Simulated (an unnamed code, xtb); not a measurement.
# Relative energy of two isomers of C2H6OSeSi

Structure X: `CC(=O)[SiH2][SeH]`, a singlet. Structure Y: `C1O[SiH2]C[Se]1`, a singlet. Both are isolated molecules in the gas phase, relaxed with B3LYP-D3(BJ)/def2-SVP; the shapes shown needn't be the lowest conformers.

X (Å):

```xyz
11

C    -0.2394    0.7587    0.8595
C     0.8119   -0.2811    1.1760
O     0.8226   -0.9105    2.2142
Se    3.8798    1.0155    0.4375
Si    2.2819   -0.5641   -0.0613
H     0.2485    1.7241    0.6427
H    -0.9339    0.8651    1.7053
H    -0.7925    0.4683   -0.0501
H     1.9192   -0.2872   -1.4809
H     2.7802   -1.9543    0.1070
H     3.9672    0.5691    1.8430
```

Y (Å):

```xyz
11

C    -1.4763   -0.4906    0.3250
C     0.1401    1.0185    2.1245
O    -1.6245   -1.0588    1.5885
Se   -0.8590    1.4180    0.4669
Si   -0.8762   -0.3609    2.9244
H    -2.4386   -0.4616   -0.2088
H    -0.7388   -1.0501   -0.2742
H    -0.0406   -1.3845    3.6102
H    -1.8889    0.1730    3.8742
H     1.1764    0.7269    1.8973
H     0.1513    1.9360    2.7305
```

Runs give these differences E(Y) − E(X): GFN2-xTB −1.109 eV; HF/STO-3G −0.956 eV (at GFN2-xTB geometries); r2SCAN-D4/def2-SVP −0.306 eV (at GFN2-xTB geometries).

Question: Estimate E(Y) − E(X) at the level CCSD(T)/def2-SVP + ΔMP2/def2-TZVPP.

Answer: Calculated at CCSD(T)/def2-SVP + ΔMP2/def2-TZVPP: E(Y) − E(X) = −0.652 eV, so structure Y lies lower.

The same difference at several levels:

```csv
level,geometry,E(Y) − E(X) (eV),departure from the last row (eV),"job, with rough time for the two"
GFN2-xTB,GFN2-xTB,−1.109,−0.457,optimisation
HF/STO-3G,GFN2-xTB,−0.956,−0.304,"single point, 0.88 s"
r2SCAN-D4/def2-SVP,GFN2-xTB,−0.306,+0.346,"single point, 4.8 s"
B3LYP-D3(BJ)/def2-SVP,B3LYP-D3(BJ)/def2-SVP,−0.323,+0.329,"optimisation, 2.6 min"
HF/def2-SVP,B3LYP-D3(BJ)/def2-SVP,−0.218,+0.434,part of the CCSD(T) run
MP2/def2-SVP,B3LYP-D3(BJ)/def2-SVP,−0.307,+0.345,part of the CCSD(T) run
CCSD(T)/def2-SVP,B3LYP-D3(BJ)/def2-SVP,−0.208,+0.443,single point
CCSD(T)/def2-SVP + ΔMP2/def2-TZVPP,B3LYP-D3(BJ)/def2-SVP,−0.652,,"single point, 55 s"
```

As drawn, Y has 1 C–O, 1 O–Si, 2 C–Se, 1 C–H in place of 1 C–C, 1 C=O, 1 Se–Si, 1 Se–H. Structure X has no ring, Y a 5-membered ring.

The levels shown agree on the order. The largest departure from CCSD(T)/def2-SVP + ΔMP2/def2-TZVPP is that of GFN2-xTB, 0.457 eV. A small imaginary or near-zero mode remains, so no thermal terms are given. The last row adds to CCSD(T) the change of the MP2 difference between the two basis sets, here −0.443 eV, a large step that makes the value less sure.

The correlated steps freeze 17 core orbitals; the filled d shell of Se is correlated, in a basis made for valence electrons. Run with the unnamed code, xtb 6.7.1; the last row on 2 threads of Intel(R) Xeon(R) Platinum 8259CL CPU @ 2.50GHz (Skylake/Cascade Lake) on a shared host.
